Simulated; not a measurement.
Basis sets compared for V(OPh)Cl3 (C₆H₅Cl₃OV). Total charge 0; doublet. Geometry PBE-D4/def2-SVP. The program on 6 threads of Intel Xeon on a shared host; times are rough, and most runs start from earlier orbitals.

```xyz
16

V     1.5879   -2.4755    0.8573
O     1.1074   -1.2272   -0.2779
C     0.2716   -0.1588   -0.3203
C     0.2536    0.6085   -1.5054
C    -0.5943    1.7179   -1.5899
C    -1.4204    2.0652   -0.5063
C    -1.3953    1.2959    0.6694
C    -0.5534    0.1826    0.7736
H     0.9098    0.3134   -2.3363
H    -0.6110    2.3187   -2.5115
H    -2.0852    2.9386   -0.5785
H    -2.0401    1.5656    1.5191
H    -0.5245   -0.4273    1.6875
Cl   -0.2596   -3.4588    1.4141
Cl    2.2995   -1.3875    2.5886
Cl    3.0541   -3.8713    0.1164
```

Binding counts from free atoms (V quartet, O triplet, C triplet, H doublet, Cl doublet) in the same basis, without a counterpoise term.

```
           level  functions  energy (Eh)  HOMO (eV)  LUMO (eV)  binding per atom (eV)  wall time
 PBE-D4/def2-SVP        208   -2629.7903      -5.08      -4.73                      –      7.5 s
PBE0-D4/def2-SVP        208   -2629.9001      -7.37      -4.43                   4.83       13 s
```

(1) Estimate the rows for PBE-D4/def2-TZVP, PBE0-D4/def2-TZVP.

## Answers

(1) 
| level | functions | energy (Eh) | HOMO (eV) | LUMO (eV) | binding per atom (eV) | wall time |
| --- | --- | --- | --- | --- | --- | --- |
| PBE-D4/def2-TZVP | 403 | -2630.7275 | -5.20 | -4.84 | – | 21 s |
| PBE0-D4/def2-TZVP | 403 | -2630.8306 | -7.37 | -4.38 | – | 76 s |
